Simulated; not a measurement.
Someone meant to run the program with HF/STO-3G on C$_{2}$H$_{6}$AlCl, charge -1, doublet, at a GFN2-xTB geometry (such geometries of metal compounds can be far from the true shape) (a state made from the parent by changing its charge; the spin is typed, not shown lowest) (a gas-phase anion, which may not be bound at this level).

The program was given this input:
Input:
```yaml
crystal:
  periodic: [false, false, false]
  atoms:
    - {symbol: Al, position_ang: [0.36695933, 0.42865496, 0.48164830]}
    - {symbol: C, position_ang: [1.95692773, -0.65701044, -0.32656185]}
    - {symbol: H, position_ang: [1.69918177, -1.63745946, -0.75295763]}
    - {symbol: H, position_ang: [2.72486752, -0.85434747, 0.43432235]}
    - {symbol: H, position_ang: [2.46903929, -0.10900111, -1.13062786]}
    - {symbol: C, position_ang: [-0.55205430, -0.90172387, 1.80277609]}
    - {symbol: H, position_ang: [-0.81963055, -1.88313168, 1.38472315]}
    - {symbol: H, position_ang: [-1.48285509, -0.49444891, 2.22328960]}
    - {symbol: H, position_ang: [0.09686377, -1.11066967, 2.66467236]}
    - {symbol: Cl, position_ang: [-1.05218698, 0.58052645, -1.17306678]}
basis:
  gaussian:
    orbital: STO-3G
hamiltonian:
  xc: hf
total_charge: -1
magnetization: {spin_polarized: true, initial_magnetization: 1}
```

What the program printed (banner, timings and long lists left out):

```
Error: YAML parse error: error: line 16 column 5: unknown field `orbital`, expected one of orbitals, fitting, final_grid, nuclear_model, ghost_atoms, point_charges, symmetry_tolerance_ang, pivot_positions_ang, initial_orbitals, maximum_overlap, occupation
  --> <input>:16:5
   |
14 | basis:
15 |   gaussian:
16 |     orbital: STO-3G
   |     ^ unknown field `orbital`, expected one of orbitals, fitting, final_grid, nuclear_model, ghost_atoms, point_charges, symmetry_tolerance_ang, pivot_positions_ang, initial_orbitals, maximum_overlap, occupation
17 | hamiltonian:
18 |   xc: hf
   |
```

Find the mistake and give the fix.

A key is misspelt. The program stops before any SCF cycle: `Error: YAML parse error: error: line 16 column 5: unknown field 'orbital', expected one of orbitals, fitting, final_grid, nuclear_model, ghost_atoms, point_charges, symmetry_tolerance_ang, pivot_positions_ang, initial_orbitals, maximum_overlap, occupation`. Mend: orbitals.
Input:
```diff
   gaussian:
-    orbital: STO-3G
+    orbitals: STO-3G
 hamiltonian:
```
The mended run converges to -771.85415 Eh.
